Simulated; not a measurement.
Reactions of `C=C[SiH2]B(O)Cl`.

Calculated with an electronic-structure code (gas phase, PBE0-D4/def2-TZVP geometries, no zero-point term in ΔE). CCSD(T)/CBS adds triple-zeta CCSD(T) − MP2 to the extrapolated MP2 energy (def2 sets, frozen cores). This one scheme is used for every species. DFT in def2-TZVPP. For Ti outer-core shells are correlated without core-valence functions, which leaves a few kJ/mol of doubt a bond. Scalar relativity is left out up to krypton. One conformer a species, not always the lowest.

```tsv
reaction	B2PLYP (kJ/mol)	r2SCAN-D4 (kJ/mol)	ωB97X-V (kJ/mol)
`C=C[SiH2]B(O)Cl` + silanol → `C=C[SiH2]O[SiH3]` + `OBCl`	-143	-134	-136
`C=C[SiH2]B(O)Cl` + CH₄ → `C[SiH2]B(O)Cl` + ethylene	6	7	5
`C=C[SiH2]B(O)Cl` + `S[SiH](Cl)Cl` → `C=C[SiH2]S[SiH](Cl)Cl` + `OBCl`	-96	-99	-97
`C=C[SiH2]B(O)Cl` + H₂O → `OB(O)Cl` + `C=C[SiH3]`	-156	-150	-149
`C=C[SiH2]B(O)Cl` + HCl → `OB(Cl)Cl` + `C=C[SiH3]`	-105	-102	-99
`C=C[SiH2]B(O)Cl` + `C[SiH3]` → `C[SiH2]B(O)Cl` + `C=C[SiH3]`	-1	-1	0
`C=C[SiH2]B(O)Cl` + `[OH][Ti]([Cl])([Cl])[Cl]` → `C=C[O][Ti]([Cl])([Cl])[Cl]` + `OB([SiH3])Cl`	25	28	35
`C=C[SiH2]B(O)Cl` + NH₃ → `N[SiH2]B(O)Cl` + ethylene	-48	-42	-44
```

**Question.** Give the CCSD(T)/CBS values in the same order. (An estimate is asked.)

**Answer.** The calculation gave: -138, 6, -101, -142, -96, 0, 37, -43 kJ/mol.

Largest T1 diagnostic: 0.024, for `[OH][Ti]([Cl])([Cl])[Cl]`.

Wall times of runs on species here (2 to 13 atoms): PBE0-D4/def2-TZVPP single point (20 runs), 0.2 to 10 s each on 2 to 4 threads, plus one NVIDIA H100 GPU for 2 of the runs; PBE0-D4/def2-TZVP vibrational analysis (15 runs), 0.8 s to 4 min each on 2 to 4 threads. They ran on various AMD EPYC, Arm Neoverse and Intel Xeon processors (where recorded). Some hosts and some GPUs were shared with other jobs. The program was a development build.
